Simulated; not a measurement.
# A barrier at the coupled-cluster level

Start structure (CH₁₅FOSi₄, closed shell), relaxed at PBE0-D4/def2-TZVP:

```
atom    x (Å)    y (Å)    z (Å)
 Si1  -0.7936  -0.1399  -0.3789
 Si2  -0.6185  -0.3120   1.9466
 Si3   1.1815  -1.0261  -1.2826
 Si4  -2.5098  -1.6168  -0.9717
  C5  -1.1758   1.6173  -0.9329
  H6   2.4413   1.7482   0.2482
  F7   2.0347   2.0067  -0.5729
  H8   2.2094   0.9230   2.1710
  O9   2.9816   1.1868   1.6552
 H10   0.3636   0.6705   2.5073
 H11  -1.9034  -0.0537   2.6517
 H12  -0.1324  -1.6655   2.3337
 H13   0.9762  -2.4828  -1.5258
 H14   2.3332  -0.9130  -0.3450
 H15   1.5362  -0.3793  -2.5714
 H16  -3.8267  -1.1408  -0.4626
 H17  -2.6055  -1.7498  -2.4522
 H18  -2.2437  -2.9639  -0.3966
 H19  -2.0847   1.9854  -0.4521
 H20  -1.3250   1.6429  -2.0147
 H21  -0.3409   2.2753  -0.6886
 H22   3.5026   0.3875   1.5345
```

The step: CH₁₂Si₄ ([CH3][Si]([SiH3])([SiH3])[SiH3]) + H₂O + HF → CH₁₀Si₃ ([CH3][SiH]([SiH3])[SiH3]) + SiH₄O ([OH][SiH3]) + HF; bonds formed: Si1–H8, Si2–O9; bonds broken: Si1–Si2, H8–O9. Program: an electronic-structure code. Basis: def2-TZVPP and def2-QZVPP. Cores are frozen in the correlated methods. Extrapolation: Hartree–Fock as exp(−7.88 √X), correlation as X^−2.97. Energies below are by CCSD(T) at an estimated basis limit (MP2 extrapolated from triple and quadruple zeta, plus CCSD(T) − MP2 in triple zeta).

Problem. What are the electronic barrier and the energy of the step, from the start structure to the end structure? (An estimate is asked for; the value comes from the calculation.)

Solution. By the calculation: Barrier 53.77 kcal/mol; step energy -15.92 kcal/mol (downhill); reverse barrier, their difference, 69.68 kcal/mol. Barrier and step energy count from the start structure, the reverse barrier from the end structure.

The saddle point: One imaginary mode of 993i cm⁻¹.
```
   pair  start (Å)  saddle (Å)  end (Å)
 Si1–H8       4.08        1.82     1.51
 Si2–O9       3.91        3.08     1.67
Si1–Si2       2.34        2.52     4.80
  H8–O9       0.97        1.47     2.74
```

Zero-point energy (harmonic, PBE0-D4): ZPE is 93.69 kcal/mol at the start and 91.53 kcal/mol at the saddle, so the barrier goes from 53.77 to 51.61 kcal/mol.

T1 diagnostic: at most 0.015.

Labels in which every atom is bracketed show which atoms are joined, not bond orders.

For scale, one of the runs: CCSD(T)/def2-TZVPP, 471 basis functions, launched by `dft run in.yaml --threads 4 --pin off --events-out ev --progress --plain --max-ram 46080MiB --backend cuda --devices 0, --max-vram 37GiB`. The run took 32 s on 4 CPU threads of an AMD EPYC 7R13 and a share of one NVIDIA H100 (shared host), with 1.1 GiB of host memory at its peak.
